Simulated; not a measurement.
One change: `BOC[SiH2]Br` becomes `BO[CH2][AlH2]`.

PBE0-D4/def2-TZVP geometries, multiplicity 1. Each molecule was computed in one conformer, which needn't be the lowest.

Scalar relativity is left out up to krypton. Spin–orbit coupling is left out; it splits and shifts lone-pair levels of the heavy atoms by tenths of an eV.

| property | `BOC[SiH2]Br` |
| --- | --- |
| size of the dipole moment (PBE/def2-TZVPP) / D | 2.19 |
| size of the dipole moment (ωB97M-V/def2-TZVPP) / D | 2.25 |
| HOMO–LUMO gap (PBE/def2-TZVPP) / eV | 5.62 |
| HOMO–LUMO gap (B3LYP/def2-TZVPP) / eV | 7.39 |
| HOMO energy (ωB97M-V/def2-TZVPP) / eV | -10.58 |
| HOMO–LUMO gap (ωB97M-V/def2-TZVPP) / eV | 11.92 |

(1) Give the same properties after the change, and the shifts. (An estimate is asked.)

Answers

(1) The program gave:
```
                                          property  `BO[CH2][AlH2]`  shift
    size of the dipole moment (PBE/def2-TZVPP) / D             1.58  -0.61
size of the dipole moment (ωB97M-V/def2-TZVPP) / D             1.56  -0.69
               HOMO–LUMO gap (PBE/def2-TZVPP) / eV             4.06  -1.56
             HOMO–LUMO gap (B3LYP/def2-TZVPP) / eV             5.66  -1.73
             HOMO energy (ωB97M-V/def2-TZVPP) / eV            -9.99   0.59
           HOMO–LUMO gap (ωB97M-V/def2-TZVPP) / eV             9.93  -1.99
```

With PBE0 the HOMO rises by 0.62 eV and the LUMO falls by 1.15 eV, so the gap narrows by about 1.77 eV. PBE moves the HOMO by 0.61 eV and ωB97M-V by 0.59 eV. Dipoles are sizes alone; their direction can turn.

B3LYP here is the variant with VWN-RPA as its local correlation; programs differ in this.

Positive LUMOs are unbound, so they and the gaps depend on the basis.

Wall-clock times of runs on species here (10 to 11 atoms): PBE0-D4/def2-TZVPP single point (2 runs), 1.4 to 4 s each on 2 to 4 threads; B97M-V/def2-TZVPP single point, 9 s on 2 threads; wB97M-V/def2-TZVPP single point (2 runs), 4.4 to 15 s each on 2 to 4 threads; PBE0-D4/def2-TZVP relaxation (2 runs), 20 to 45 s each on 2 to 4 threads; PBE0-D4/def2-TZVP vibrational analysis, 2.4 min on 2 threads. They ran on AMD EPYC 9R45 or Intel Xeon Platinum 8259CL. The hosts were shared, and the program was a development build.
